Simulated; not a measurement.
Reaction (cleavage of the Si–Si bond): `F[Si@@H](Cl)[Si@@H](F)Cl` + `N=C=O` → `O=C=N[SiH](F)Cl` + `F[SiH2]Cl`

Isolated molecules relaxed with PBE0-D4/def2-TZVP; ΔE leaves out vibrations. CBS: MP2 limit from def2 TZ/QZ plus the TZ coupled-cluster correction, frozen cores. This one scheme is used for every species. DFT in def2-TZVPP. B3LYP here is the variant with VWN-RPA as its local correlation; programs differ in this. HSE06 is defined as in plane-wave codes. Each species was taken in one conformer, which may not be the lowest.

Is it downhill or uphill in electronic energy at CCSD(T)/CBS, and by how much? (Estimate.)

Computed: Downhill: ΔE = -123.0 kJ/mol.

What do these levels give: PBE-D4, PBE0-D4, B3LYP-D4, r2SCANh-D4, r2SCAN0-D4, HSE06-D4, ωB97M-V, PBE-QIDH, CCSD(T)/def2-TZVPP, MP2/def2-QZVPP, HF/CBS(def2), MP2/CBS(def2)? (Best estimate.)

Computed: PBE-D4 -95.5, PBE0-D4 -107.7, B3LYP-D4 -116.5, r2SCANh-D4 -119.5, r2SCAN0-D4 -123.2, HSE06-D4 -107.7, ωB97M-V -124.4, PBE-QIDH -124.8, CCSD(T)/def2-TZVPP -125.8, MP2/def2-QZVPP -133.5, HF/CBS(def2) -151.7, MP2/CBS(def2) -131.8 kJ/mol.

What do rigid-rotor, harmonic-oscillator terms from PBE0-D4/def2-TZVP frequencies (298.15 K, 1 bar) make of the CCSD(T)/CBS value? (Best estimate.)

The program gave: ΔZPE = +1.2 kJ/mol, ΔH = -124.5 kJ/mol, ΔS = 13 J/(mol·K), ΔG = -128.4 kJ/mol. Modes under 50 cm⁻¹ make the entropy rough.

Largest T1 diagnostic among the species: 0.018.

From BLYP to BHLYP (50 % exact exchange), in def2-TZVPP and without D4, ΔE moves by −22.9 kJ/mol. At CCSD(T), def2-SVP lies −5.3 kJ/mol from the extrapolated value and def2-TZVPP −2.8 kJ/mol.

Wall times of runs on species here (4 to 8 atoms): PBE-D4/def2-TZVPP single point (4 runs), 1.2 to 3.2 s each on 2 to 4 threads; HSE06-D4/def2-TZVPP single point, 3.2 s on 4 threads; CCSD(T)/def2-QZVPP single point (2 runs), 14 to 28 s each on 2 threads, plus one NVIDIA H100 GPU for one of the runs; PBE0-D4/def2-TZVP vibrational analysis (4 runs), 16 s to 2.7 min each on 2 to 4 threads. They ran on AMD EPYC 7R13 or Arm Neoverse V1 (where recorded). Some hosts and some GPUs were shared, so the times are rough. The program was a development build.
